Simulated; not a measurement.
Reactions of CH$_{9}$GePSi (`[SiH3][CH2][GeH2][PH2]`).

Computed with an electronic-structure code on PBE0-D4/def2-TZVP structures; ΔE is electronic, products minus reactants. CCSD(T)/CBS adds triple-zeta CCSD(T) − MP2 to the extrapolated MP2 energy (def2 sets, frozen cores). This one scheme is used for every species. DFT in def2-TZVPP. For Ge outer-core shells are correlated without core-valence functions, which leaves a few kJ/mol of doubt a bond. Scalar relativity is left out up to krypton. Each species was taken in one conformer, which may not be the lowest.

| reaction | CCSD(T)/CBS(def2) (kJ/mol) |
| --- | --- |
| `[SiH3][CH2][GeH2][PH2]` + `F[SiH](F)[SiH3]` → `F[SiH]([SiH3])P` + `[F][GeH2][CH2][SiH3]` | 89 |
| `[SiH3][CH2][GeH2][PH2]` + `O[SiH](O)[SiH3]` → `[OH][GeH2][CH2][SiH3]` + `O[SiH]([SiH3])P` | 81 |
| `[SiH3][CH2][GeH2][PH2]` + `C[SiH](O)S` → `[SiH3][CH2][GeH2][SH]` + `C[SiH](O)P` | ? |
| `[SiH3][CH2][GeH2][PH2]` + `N[SiH2][AlH2]` → `[NH2][GeH2][CH2][SiH3]` + `[AlH2][SiH2]P` | 34 |
| `[SiH3][CH2][GeH2][PH2]` + `OBS` → `PBS` + `[OH][GeH2][CH2][SiH3]` | 97 |
| `[SiH3][CH2][GeH2][PH2]` + `C[SiH2][GeH2][OH]` → `C[SiH2][GeH2][PH2]` + `[OH][GeH2][CH2][SiH3]` | ? |
| `[SiH3][CH2][GeH2][PH2]` + `C[SiH2][GeH2][F]` → `[F][GeH2][CH2][SiH3]` + `C[SiH2][GeH2][PH2]` | -13 |

(1) Fill in the missing values. (An estimate is asked.)

Largest T1 diagnostic: 0.016, for `PBS`.

Results:

(1) The program gave: `[SiH3][CH2][GeH2][PH2]` + `C[SiH](O)S` → `[SiH3][CH2][GeH2][SH]` + `C[SiH](O)P`: +30.2 kJ/mol; `[SiH3][CH2][GeH2][PH2]` + `C[SiH2][GeH2][OH]` → `C[SiH2][GeH2][PH2]` + `[OH][GeH2][CH2][SiH3]`: -13.8 kJ/mol.

Wall-clock times of runs on species here (6 to 13 atoms): PBE0-D4/def2-TZVPP single point (18 runs), 0.85 to 17 s each on 2 to 4 threads; PBE0-D4/def2-TZVP vibrational analysis (11 runs), 20 s to 5.6 min each on 2 to 4 threads, plus one NVIDIA H100 GPU for one of the runs. They ran on various AMD EPYC, Arm Neoverse and Intel Xeon processors (where recorded). Some hosts and some GPUs were shared, and the program was a development build.
